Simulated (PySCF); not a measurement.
The vertical singlet excitations below were computed for one of the candidates. Computed with PySCF 2.14.0, density-fitted response routines, TDDFT CAM-B3LYP/def2-SVPD, vertical, gas phase, core orbitals frozen in the response. Geometries: GFN2-xTB, one conformer each.

```tsv
state	λ (nm)	f
S1	234.9	0.016
S2	221.1	0.0076
S3	201.1	0.111
S4	192.2	0.041
S5	190.5	0.135
S6	185.9	0.017
S7	183.4	0.153
S8	178.3	0.044
```

Triplets computed (Tamm–Dancoff): 4.22, 4.73, 5.27 eV.

Problem. Which candidate is it? All have the formula C4H10OSi2.
A. `OCCC1=C[SiH2][SiH2]1`
B. `C=C[C@@H]1C[Si@@H](O)[SiH2]1`
C. `O[SiH2][Si@H]1C=CCC1`

Solution. B. Its S1, at 5.28 eV, is the lowest among the candidates; the nearest of the others has S1 at 5.80 eV. S1 is HOMO→LUMO (79%). Löwdin shares by element: HOMO carbon 62% or more, silicon 14% or more (atoms not listed hold the other 23%); LUMO silicon 47%, oxygen 12%, carbon 7% or more (atoms not listed hold the other 34%). At the same level the other candidates give, for their lowest levels:
- `O[SiH2][Si@H]1C=CCC1`: 214 nm (f 0.011); 195 nm (f 0.026); 190 nm (f 0.041); 186 nm (f 0.125); 180 nm (f 0.010); T1 4.29 eV; HOMO -8.49, LUMO 0.36 eV
- `OCCC1=C[SiH2][SiH2]1`: 209 nm (f 0.001); 200 nm (f 0.001); 195 nm (f 0.029); 182 nm (f 0.000); 181 nm (f 0.022); T1 4.35 eV; HOMO -9.07, LUMO 0.42 eV

The values belong to the conformer `[CH2:1]=[CH:2][C@@H:3]1[CH2:4][Si@@H:5]([OH:6])[SiH2:7]1`: C1–C2–C3–C4 -138°, H–O6–Si5–C4 47°.

Run times: 3 timed runs behind this (TDDFT CAM-B3LYP/def2-SVPD; inputs of 17 atoms) took 67 s to 2.1 min of wall time each, on one thread of various Arm Neoverse and Intel Xeon processors. The hosts were shared with other jobs.
